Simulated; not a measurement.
The input (input.yaml):

```yaml
crystal:
  periodic: [false, false, false]
  atoms:
    - { symbol: Si, position_ang: [-0.1484, 1.6282, 0.506] }
    - { symbol: O, position_ang: [0.9646, -0.0734, 0.8563] }
    - { symbol: H, position_ang: [0.3661, 2.084, -0.7741] }
    - { symbol: H, position_ang: [-1.3716, 1.4686, 1.2854] }
    - { symbol: H, position_ang: [0.6977, 2.3942, 1.4601] }
    - { symbol: H, position_ang: [-0.7896, -0.604, -1.0107] }
    - { symbol: F, position_ang: [-1.2345, 0.481, -0.7259] }
    - { symbol: H, position_ang: [0.648, -0.9807, 0.0125] }
    - { symbol: "N", position_ang: [0.0116, -1.6682, -0.9412] }
    - { symbol: H, position_ang: [0.7267, -0.3901, 1.7246] }
    - { symbol: H, position_ang: [0.5646, -1.8267, -1.7667] }
    - { symbol: H, position_ang: [-0.4351, -2.5127, -0.6264] }
basis:
  gaussian: { orbitals: def2-SVP }
hamiltonian:
  xc: pbe
  dispersion: d4
relax:
  f_tol: 0.15
  max_steps: 25
  restrain:
    - { distance: [0, 6], at: 1.68, k: 30.0 }
    - { distance: [5, 8], at: 1.02, k: 30.0 }
    - { distance: [7, 1], at: 0.97, k: 30.0 }
    - { distance: [0, 1], at: 3.07, k: 30.0 }
    - { distance: [5, 6], at: 2.18, k: 30.0 }
    - { distance: [7, 8], at: 2.32, k: 30.0 }
```

Command:

```bash
$ dft run input.yaml --threads 2 --pin off --max-ram 3072MiB --backend cpu --events-out ev --progress --plain --runs-dir out
```

Hardware: 2 threads of Intel(R) Xeon(R) Platinum 8375C CPU @ 2.90GHz (Ice Lake), with other jobs on the host.

**Question.** Roughly how long does this run take, and how much memory?

**Answer.** 22 s, with a peak of 0.16 GiB, for 15 ionic steps.
